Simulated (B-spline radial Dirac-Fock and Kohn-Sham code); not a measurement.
## X-ray emission lines of Cf⁷⁵⁺

System: the Cf⁷⁵⁺ ion, configuration [Ar] 3d5.

The computed values come from a radial finite-basis atomic code: Dirac-Fock ΔSCF + Breit + QED. A line energy is the difference of two single-hole energies; the list is a selection of electric-dipole transitions between resolved j subshells. Electron correlation is not included.

```csv
line,energy (eV),wavelength (Å)
Kβ1,130654.1,0.094895
Kβ3,129298.0,0.095890
Kα1,115224.8,0.10760
Kα2,109963.6,0.11275
Lβ3,21553.4,0.57524
Lβ4,20197.3,0.61386
Lη,18969.7,0.65359
Lℓ,13708.5,0.90443
```
